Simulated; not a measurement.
A made-up structure of C₃H₄B (charge +1), closed shell:

```xyz
8
angstrom
B 0.3089 -1.9547 1.7918
C 0.9628 -0.9725 0.8599
C 0.6491 -0.0387 0.0104
C -0.6476 0.5200 -0.4545
H -0.1736 -2.3976 2.7370
H -0.6432 1.5963 -0.2515
H -0.6939 0.4041 -1.5427
H -1.4953 0.0373 0.0244
```

It is relaxed with PBE-D4/def2-SVP and then PBE0-D4/def2-TZVP. Atoms count as bonded within 1.22 times the sum of their covalent radii (H–H: 0.88 Å). The end point is not checked to be a true minimum.

Question: Does its bonding change? (Judge from chemistry; the calculation decides.)

Answer: By the calculation: No: no bond forms or breaks.

Where it ends: The first stage lowers the energy by 1.85 eV in 10 steps. It ends as C₃H₄B ([BH][C][C][CH3]), total charge +1:
```json
{"atom": "B1", "x (Å)": "0.5376", "y (Å)": "-2.0515", "z (Å)": "2.0897"}
{"atom": "C2", "x (Å)": "0.1192", "y (Å)": "-1.1079", "z (Å)": "1.1504"}
{"atom": "C3", "x (Å)": "-0.2491", "y (Å)": "-0.2774", "z (Å)": "0.3238"}
{"atom": "C4", "x (Å)": "-0.6734", "y (Å)": "0.6793", "z (Å)": "-0.6284"}
{"atom": "H5", "x (Å)": "0.8888", "y (Å)": "-2.8434", "z (Å)": "2.8779"}
{"atom": "H6", "x (Å)": "-0.2756", "y (Å)": "1.6676", "z (Å)": "-0.3672"}
{"atom": "H7", "x (Å)": "-0.3112", "y (Å)": "0.3996", "z (Å)": "-1.6253"}
{"atom": "H8", "x (Å)": "-1.7691", "y (Å)": "0.7277", "z (Å)": "-0.6462"}
```

Labels in which every atom is bracketed show which atoms are joined, not bond orders.

For scale, one of the runs: PBE0-D4/def2-TZVP relaxation, 148 basis functions, launched by `dft run in.yaml --threads 2 --pin off --events-out ev --progress --plain --max-ram 4352MiB`. Hardware: 2 CPU threads of an Arm Neoverse V1, shared host. Wall time about 14 s.
